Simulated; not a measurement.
`[SiH3][CH2][AlH][Br]` + HCl → `[SiH3][CH2][AlH][Cl]` + HBr  (ligand exchange at the Al–Br bond)

Program: an electronic-structure code. Geometries: PBE0-D4/def2-TZVP. ΔE: electronic, gas phase. CCSD(T)/CBS adds triple-zeta CCSD(T) − MP2 to the extrapolated MP2 energy (def2 sets, frozen cores). This one scheme is used for every species. Functionals use def2-TZVPP. B3LYP here is the variant with VWN-RPA as its local correlation; programs differ in this. For Br outer-core shells are correlated without core-valence functions, which leaves a few kJ/mol of doubt a bond. Scalar relativity is left out up to krypton. One conformer a species, not always the lowest.

```csv
level,ΔE (kJ/mol),difference from CCSD(T)/CBS
PBE-D4,-0.4,-2.1
r2SCAN-D4,-1.1,-2.8
PBE0-D4,1.0,-0.7
B3LYP-D4,-2.2,-3.9
ωB97X-V,-1.1,-2.8
ωB97M-V,-0.8,-2.5
B2PLYP,-1.4,-3.1
PBE,-0.9,-2.6
r2SCAN,-1.2,-2.9
PBE0,0.5,-1.2
B3LYP,-3.1,-4.8
HF/def2-TZVPP,0.2,-1.5
MP2/def2-TZVPP,1.8,0.1
SCS-MP2/def2-TZVPP,0.6,-1.1
CCSD/def2-TZVPP,0.7,-1.0
CCSD(T)/def2-TZVPP,0.8,-0.9
HF/def2-QZVPP,-0.4,-2.1
MP2/def2-QZVPP,2.2,0.5
SCS-MP2/def2-QZVPP,0.7,-1.0
HF/CBS(def2),-0.5,-2.2
MP2/CBS(def2),2.8,1.1
CCSD/CBS(def2),1.6,-0.1
CCSD(T)/CBS,1.7,0
```

Largest T1 diagnostic among the species: 0.010.

CCSD(T)/CBS has its own doubt, a few kJ/mol and more with outer-core shells, so smaller differences from it don't rank the levels.

Wall-clock times of runs on species here (2 to 10 atoms): B97M-V/def2-TZVPP single point (3 runs), 0.7 to 16 s each on 2 threads; CCSD(T)/def2-TZVPP single point (4 runs), 0.25 s to 6.2 min each on 2 to 4 threads. They ran on various AMD EPYC, Arm Neoverse and Intel Xeon processors (where recorded). Some hosts were shared, and the program was a development build.
